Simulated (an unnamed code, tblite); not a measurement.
Two members of one family (Series CuX(NH3)), computed with the unnamed code in the gas phase. The two geometries come from different levels. A negative affinity means that the extra electron isn't bound at that geometry and level; within about 0.2 eV of zero the sign isn't settled. Binding counts from free atoms in the multiplicity of their measured ground term, without zero-point energy. Singlets are spin-restricted. Names give formal oxidation states. A dash marks a value that wasn't run or was left out as unsound. The structures are stationary points that may keep the symmetry of their start. Remarks come from the PBE and PBE0 runs and from stability tests at other levels; not every state was tested. A HOMO above zero means that the electron is unbound at that level and held by the basis, or that self-interaction error raises the level; the energy of removing that electron tells which.

First: Cu(NH3)(SMe) (singlet, charge 0, PBE0-D4/def2-SVP geometry).

```xyz
10

Cu    0.308   -0.655    0.471
N     0.979   -0.238    2.267
H     0.252    0.140    2.877
H     1.736    0.447    2.251
H     1.347   -1.071    2.729
S    -0.401   -1.203   -1.468
C    -0.959    0.395   -2.154
H    -1.772    0.846   -1.565
H    -1.347    0.211   -3.168
H    -0.142    1.127   -2.240
```

```csv
level,HOMO (eV),LUMO (eV),gap (eV),vertical IE (eV),vertical EA (eV),binding per atom (eV)
PBE-D4/def2-TZVP,-3.79,-1.49,2.30,6.93,–,3.43
PBE-D4/def2-TZVPD,-3.96,-1.76,2.21,–,0.03,3.43
r2SCAN-D4/def2-TZVPD,-4.09,-1.18,2.91,–,-0.05,3.38
PBE0-D4/def2-TZVP,-4.90,-0.72,4.19,6.98,–,3.35
ωB97X-V/def2-TZVP,-7.18,1.05,8.23,–,–,3.37
```

Metal–donor distances: 1 × N 1.96 Å, 1 × S 2.14 Å. Remarks: HOMO above zero (-1 doublet).

Second: Cu(NH3)(SeMe) (singlet, charge 0, PBE-D4/def2-SVP geometry).

```xyz
10

Cu    0.332   -0.808   -0.329
N     2.285   -0.941   -0.459
H     2.750   -0.894    0.461
H     2.698   -0.193   -1.036
H     2.573   -1.834   -0.887
Se   -1.907   -0.743   -0.215
C    -2.133    1.093    0.513
H    -1.655    1.196    1.505
H    -3.220    1.269    0.625
H    -1.722    1.855   -0.177
```

Estimate the same table for the second.


```csv
level,HOMO (eV),LUMO (eV),gap (eV),vertical IE (eV),vertical EA (eV),binding per atom (eV)
PBE-D4/def2-TZVP,-3.80,-1.55,2.25,6.81,–,3.37
PBE-D4/def2-TZVPD,-3.92,-1.80,2.13,–,0.08,3.38
r2SCAN-D4/def2-TZVPD,-4.06,-1.23,2.84,–,0.00,3.32
PBE0-D4/def2-TZVP,-4.83,-0.79,4.05,6.86,–,3.29
ωB97X-V/def2-TZVP,-7.04,0.97,8.01,–,–,3.31
```

Metal–donor distances: 1 × N 1.96 Å, 1 × Se 2.24 Å. The relaxed triplet lies at 2.52 eV (r2SCAN-D4/def2-TZVP) to 3.05 eV (ωB97X-V/def2-TZVP) from the singlet. Remarks: HOMO above zero (-1 doublet).

Run times: 46 timed runs behind this (inputs of 10 atoms) needed up to 55 s of wall time each (median 4.7 s), on 1 to 4 threads of Arm Neoverse V1 or Intel Xeon Platinum 8259CL. For example: PBE-D4/def2-TZVP single point in the unnamed code (6 runs), 2 to 5.5 s each on 4 threads; PBE-D4/def2-TZVPD single point in the unnamed code (4 runs), 2.1 to 9.5 s each on 4 threads; PBE-D4/def2-SVP relaxation in the unnamed code, 7 s on 4 threads; r2SCAN-D4/def2-TZVPD single point in the unnamed code (4 runs), 3.6 to 18 s each on 4 threads; PBE0-D4/def2-SVP relaxation in the unnamed code, 12 s on 4 threads; r2SCAN-D4/def2-TZVP single point in the unnamed code (3 runs), 5.5 to 13 s each on 4 threads. Each time covers all that its run computed. The hosts were shared, so the times are rough. The unnamed code was a development build.
